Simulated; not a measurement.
The gradient vanishes at this geometry of C2H5ClSi, reached from a start meant as C2H5ClSi (point group Cs).

```xyz
9

C      1.5775     0.3510     0.7607
C     -1.4216     0.0310    -0.2339
Si     0.4024    -0.2751    -0.2802
Cl     0.8995    -1.5275    -1.8133
H      1.2929     1.0149     1.5691
H      2.6314     0.1235     0.6682
H     -1.9665    -0.9055    -0.0978
H     -1.6552     0.7024     0.5944
H     -1.7603     0.4855    -1.1672
```
Charge 0, spin multiplicity 1.

Question: Minimum or saddle, according to PBE0/def2-TZVP, restricted?

Answer: Minimum. Harmonic wavenumbers (cm⁻¹): 132, 197, 198, 215, 515, 538, 662, 662, 739, 802, 830, 1041 (the lowest ones). The intended structure (SMILES C=C([SiH3])Cl) lies 29.0 kcal/mol higher at this level.
